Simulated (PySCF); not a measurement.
NMR data sheet: C5H4F3OP

```
Formula                               : C5H4F3OP
SMILES                                : Cc1ocpc1C(F)(F)F
InChI                                 : InChI=1S/C5H4F3OP/c1-3-4(5(6,7)8)10-2-9-3/h2H,1H3
Point group of the computed structure : C1
Carbon signals                        : 5
Proton signals                        : 2
```

Atom-mapped SMILES (the numbers label the heavy atoms): `[CH3:1][c:2]1[o:3][cH:4][p:5][c:6]1[C:7]([F:8])([F:9])[F:10]`. Each H is labelled by its parent atom.

Theoretical values (PySCF 2.14): GFN2-xTB geometry, PBE0/pcSseg-1 with gauge-including orbitals. One computed conformer, equivalent nuclei averaged, no relativistic terms, no solvent.

Referencing at the same level of theory: $^{1}$H (31.72 ppm), $^{13}$C (186.93 ppm) against TMS; $^{19}$F (170.95 ppm) against CFCl3; $^{31}$P (318.38 ppm) vs H3PO4; $^{17}$O (336.08 ppm) against H2O.

```tsv
carbon	δC, type	δH (multiplicity)	HMBC from (2–3 bonds)	span of the C tensor (ppm)
C1	16.7, CH3	2.82 (s)	–	32
C2	168.2, C	–	H(C4), H(C1)	168
C4	187.3, CH	8.74 (m)	–	247
C6	136.9, C	–	H(C4), H(C1)	155
C7	134.2, C	–	–	9
```

Other nuclei:
```json
{"atoms": "F8/F9/F10", "nucleus": "$^{19}$F", "environment": "fluorine of a CF3 group", "δ (ppm)": "-70.9", "σ (ppm)": "241.8"}
{"atoms": "P5", "nucleus": "$^{31}$P", "environment": "phosphorus bonded to 2 C, in a 5-membered ring", "δ (ppm)": "138.2", "σ (ppm)": "180.2"}
{"atoms": "O3", "nucleus": "$^{17}$O", "environment": "aromatic ring oxygen", "δ (ppm)": "367.6", "σ (ppm)": "-31.5"}
```

δC 187.3: aromatic CH next to the ring oxygen. δC 168.2: substituted aromatic carbon next to the ring oxygen. δC 136.9: substituted aromatic carbon. δC 134.2: CF3 carbon; 3 electronegative neighbours deshield it. δH 8.74: hydrogen on an aromatic CH next to the ring oxygen; ring-current deshielding.

Splittings by $^{19}$F and $^{31}$P in the carbon and heteronuclear signals aren't shown, as no couplings were computed. Shifts are as computed. Against solution values, carbons near 30 ppm lie about +3 ppm off and those near 130 ppm about +5 ppm. Of 1211 compounds with measured shifts, 218 miss one by over three times the rms of a fit or turn the order of signals round; such compounds aren't used in these exercises. Unscaled 19F shifts against computed CFCl3 carry errors that often reach 10 to 50 ppm. Unscaled 17O shifts of doubly bonded oxygen tend to come out too high, by tens of ppm or more. Experimental scales use liquid or dissolved standards, which lie at an offset from isolated H2O (liquid H2O: subtract about 36 ppm) and H3PO4. Multiplicities follow the n + 1 count of equivalent neighbours, as no J values were calculated; m marks all less simple cases, F and P coupling included.

The PBE0/pcSseg-1 NMR shielding run behind this (14 atoms in its input) took 93 s (wall time) on one thread (processor not recorded).
